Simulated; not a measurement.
Minus the highest occupied eigenvalue as an estimate of the ionisation energy, Cr to Cr19+. The LB94 potential has the -1/r tail that LDA and GGA lack but no energy functional. All-electron calculation, Dirac Kohn-Sham, LB94 model potential, spin-unpolarised, spherical densities, finite nucleus; open shells fill j = l - 1/2 first; Fermi nuclear charge, rms radius 3.6452 fm. Program: a radial shooting solver on a logarithmic mesh with Libxc functionals.

\begin{tabular}{lrrrrrr}
species & configuration & HOMO & -e(HOMO) (eV) & <r> (bohr) & IE, NIST (eV) & kind \\ \hline
Cr & [Ar] 3d5 4s1 & 4s1/2 & 7.492 & 3.19 & 6.767 & exp. \\
Cr+ & [Ar] 3d5 & 3d5/2 & 16.408 & 1.35 & 16.486 & exp. \\
Cr2+ & [Ar] 3d4 & 3d3/2 & 31.090 & 1.19 & 30.96 & exp. \\
Cr3+ & [Ar] 3d3 & 3d3/2 & 48.451 & 1.09 & 49.16 & semi-emp. \\
Cr4+ & [Ar] 3d2 & 3d3/2 & 68.161 & 1.01 & 69.46 & semi-emp. \\
Cr5+ & [Ar] 3d1 & 3d3/2 & 89.981 & 0.947 & 90.635 & exp. \\
Cr6+ & [Ar] & 3p3/2 & 158.61 & 0.878 & 160.3 & semi-emp. \\
Cr7+ & [Ne] 3s2 3p5 & 3p3/2 & 183.97 & 0.855 & 184.8 & semi-emp. \\
Cr8+ & [Ne] 3s2 3p4 & 3p3/2 & 210.35 & 0.833 & 209.5 & semi-emp. \\
Cr9+ & [Ne] 3s2 3p3 & 3p3/2 & 237.70 & 0.813 & 244.5 & semi-emp. \\
Cr10+ & [Ne] 3s2 3p2 & 3p1/2 & 267.64 & 0.788 & 270.8 & semi-emp. \\
Cr11+ & [Ne] 3s2 3p1 & 3p1/2 & 297.07 & 0.769 & 297 & semi-emp. \\
Cr12+ & [Ne] 3s2 & 3s1/2 & 356.14 & 0.759 & 354.7 & semi-emp. \\
Cr13+ & [Ne] 3s1 & 3s1/2 & 387.00 & 0.743 & 384.16 & semi-emp. \\
Cr14+ & [Ne] & 2p3/2 & 998.70 & 0.256 & 1011.6 & semi-emp. \\
Cr15+ & [He] 2s2 2p5 & 2p3/2 & 1087.4 & 0.250 & 1097 & semi-emp. \\
Cr16+ & [He] 2s2 2p4 & 2p3/2 & 1178.9 & 0.245 & 1188 & semi-emp. \\
Cr17+ & [He] 2s2 2p3 & 2p3/2 & 1272.8 & 0.240 & 1295 & semi-emp. \\
Cr18+ & [He] 2s2 2p2 & 2p1/2 & 1380.2 & 0.233 & 1395 & semi-emp. \\
Cr19+ & [He] 2s2 2p1 & 2p1/2 & 1479.5 & 0.228 & 1495 & semi-emp. \\
\end{tabular}

Reference values: NIST Atomic Spectra Database (exp. = measured, semi-emp. = semi-empirical, theory = theoretical value adopted there). Spin polarisation and multiplet splitting are left out.

Beside tabulated values, note that spin-unpolarised runs miss the spin-polarisation part of the exchange energy of open shells.

Timing: 20 timed runs behind this took 0.04 to 3.6 s of wall time each (median 0.06 s), on one thread (processor not recorded).
